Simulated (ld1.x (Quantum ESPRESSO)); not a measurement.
**Pseudopotential generation for radium (Ra): TM, PBE, fully relativistic.**

ld1.x (Quantum ESPRESSO) 7.5 input, shortened:

```
&input
   title='Ra', zed=88., rel=2, dft='PBE', iswitch=3,
   config='[Rn] 6d0 7s0 7p0', rel_dist='average'
 /
 &inputp
   pseudotype=2, tm=.true., lloc=1,
   nlcc=.true., new_core_ps=.true.
 /
3
6S  1  0   2.00   0.00  1.80  1.80  0.0
6D  3  2   0.00   0.00  3.20  3.20  0.0
6P  2  1   6.00   0.00  3.30  3.30  0.0
 &test
   configts(1)='6s2 6p6 6d0 7s0 7p0'
 /
```

Open shells are filled in proportion to 2j + 1 (rel_dist='average').

All-electron outer shells of the reference configuration (PBE, scalar-relativistic, ld1.x):

```csv
shell,level (eV),outermost node (bohr),outermost maximum (bohr)
5d,-81.59,0.46,0.88
6s,-47.24,0.86,1.53
6p,-28.66,0.98,1.82
7s,-12.59,1.97,3.62
6d,-11.67,1.22,2.68
7p,-8.62,2.44,4.53
```

Results:

- Configuration tests: 7 of 7 tests not solved or not reliable; not counted: 6s1 6p6 6d0 7s2 7p0 (solver errors, printed error -10.6 eV); 6s2 6p6 6d0 7s2 7p0 (solver errors, printed error -9.0 eV); 6s2 6p6 6d0 7s1 7p1 (solver errors, printed error -7.6 eV); 4 more

A Bessel basis up to 400 Ry misses an occupied level by 0.27 Ry, so cutoffs and ghosts were not judged. The potential misses its own reference levels by up to 4.0 eV, so it is not fit for use.

Generation and tests took about 6.3 s on one core of a shared server CPU.
